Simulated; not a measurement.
Results of a calculation; reference values are marked as such.
Species: Db II. Configuration: [Rn] 5f14 6d2 7s2. Level of theory: scalar-relativistic Kohn-Sham, SCAN, spin-unpolarised, spherical densities, finite nucleus; meta-GGA in the generalised Kohn-Sham scheme; Fermi nuclear charge, rms radius 5.96 fm (estimated from 0.836 A^(1/3) + 0.57 fm) (a radial shooting solver on a logarithmic mesh with Libxc functionals).

Local quantities along the radius. ELF = 1/(1 + alpha^2) is the electron localisation function; alpha = (tau - tau_W)/tau_unif compares the Pauli kinetic energy density with that of the uniform gas. tau is taken from the large components.

```
   r/bohr * ELF (the largest magnitude, 1, reaches the edge; | marks zero)
 0.001044 |                                                      *
 0.001216 |                                                      *
 0.001427 |                                                      *
 0.001674 |                                                      *
 0.001949 |                                                      *
 0.002288 |                                                      *
 0.002663 |                                                      *
 0.003125 |                                                      *
 0.003638 |                                                      *
 0.004269 |                                                     *
  0.00501 |                                                     *
 0.005833 |                                                    *
 0.006845 |                                                  *
 0.007968 |                                              *
 0.009351 |                                      *
  0.01089 |                             *
  0.01277 |                     *
  0.01499 |                  *
  0.01745 |                   *
  0.02048 |                        *
  0.02384 |                                *
  0.02798 |                                      *
  0.03257 |                                        *
  0.03822 |                                       *
  0.04486 |                                *
  0.05222 |                       *
  0.06128 |                  *
  0.07134 |                      *
  0.08372 |                               *
  0.09746 |                                     *
   0.1144 |                                    *
   0.1342 |                           *
   0.1563 |                  *
   0.1834 |                    *
   0.2135 |                               *
   0.2505 |                                      *
   0.2916 |                                    *
   0.3422 |                         *
   0.4016 |               *
   0.4675 |                    *
   0.5487 |                                *
   0.6387 |                                  *
   0.7496 |                              *
   0.8726 |                          *
    1.024 |                        *
    1.202 |                          *
    1.399 |                          *
    1.642 |                      *
    1.911 |                 *
    2.243 |              *
    2.611 |                *
    3.064 |                     *
    3.596 |                      *
    4.186 |                   *
    4.912 |         *
    5.719 |  *
    6.711 *
    7.813 *
    9.168 *
```

On this mesh the ELF has minima near r = 0.015, 0.061, 0.16, 0.40, 2.2 bohr, which separate the shells, and maxima near 0.033 (0.75), 0.097 (0.69), 0.25 (0.70), 0.64 (0.64), 1.2 (0.49), 3.6 (0.42).

The calculation behind this took 0.15 s of wall time on one thread of Intel Xeon 6975P-C. The host was shared with other jobs.
